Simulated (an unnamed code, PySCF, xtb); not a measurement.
Gas-phase reaction R1 → P1, each structure at its B3LYP-D3(BJ)/def2-TZVP stationary point, reached from a drawn start; harmonic modes at that level show minima.
P1, CH2O2 (SMILES O.[C-]#[O+]) (charge 0, multiplicity 1):
```xyz
5

C      0.0001     0.0293     1.6180
O     -0.0001     0.0631     2.7405
H      0.0002    -0.2405    -0.6903
O     -0.0001    -0.3688    -1.6462
H     -0.0001     0.5170    -2.0221
```
R1, CH2O2 (SMILES O.[C-]#[O+]) (charge 0, multiplicity 1):
```xyz
5

C      0.0000    -0.1319    -2.6867
O      0.0000    -0.0437    -1.5644
H      0.0000     0.4408     0.7272
O      0.0000     0.3424     1.6848
H      0.0000    -0.6076     1.8392
```

| level | reaction energy (meV) | minus MP2/CBS(aug-cc-pVTZ, aug-cc-pVQZ) + ΔCCSD(T)/aug-cc-pVTZ |
|---|---|---|
| GFN1-xTB | 29.3 | 67.0 |
| HF/aug-cc-pVTZ | 1.5 | 39.3 |
| PBE-D3(BJ)/def2-TZVPPD | -64.6 | -26.8 |
| BLYP/def2-TZVPPD | -47.2 | -9.4 |
| revPBE-D4/def2-TZVPPD | -48.7 | -11.0 |
| r2SCAN/def2-TZVPPD | -43.7 | -5.9 |
| r2SCAN-D3(BJ)/def2-TZVPPD | -44.1 | -6.3 |
| B97M-V/def2-TZVPPD | -45.3 | -7.5 |
| B3LYP/def2-TZVPPD | -43.0 | -5.3 |
| B3LYP-D3(BJ)/def2-TZVPPD | -48.7 | -11.0 |
| BHLYP/def2-TZVPPD | -32.2 | 5.6 |
| M06-2X/def2-TZVPPD | -38.1 | -0.4 |
| wB97M-V/def2-TZVPPD | -40.3 | -2.5 |
| B2PLYP-D3(BJ)/def2-TZVPPD | -47.7 | -9.9 |
| MP2/CBS(aug-cc-pVTZ, aug-cc-pVQZ) | -51.9 | -14.1 |
| SCS-MP2/aug-cc-pVDZ | -44.3 | -6.5 |
| CCSD/aug-cc-pVTZ | -36.4 | 1.4 |
| CCSD(T)/aug-cc-pVDZ | -36.4 | 1.4 |
| CCSD(T)/aug-cc-pVTZ | -42.2 | -4.4 |
| MP2/CBS(aug-cc-pVTZ, aug-cc-pVQZ) + ΔCCSD(T)/aug-cc-pVTZ | -37.8 | 0.0 |

 The comparison column counts from a level with limits of its own.

P less R. No zero-point or thermal terms. One arrangement of each flexible species, with no search for the lowest. No counterpoise correction.

Correlated levels freeze the cores. CBS(a, b) extrapolates the correlation energy as X⁻³ and adds the Hartree–Fock energy of set b.

Codes used: unnamed code (Gaussian basis) for Hartree–Fock, density functionals and correlated methods; PySCF for M06-2X and the D3/D4 terms; xtb for the GFN methods. No computed number here is a measurement.

The unnamed code is a quantum-chemistry and plane-wave program.
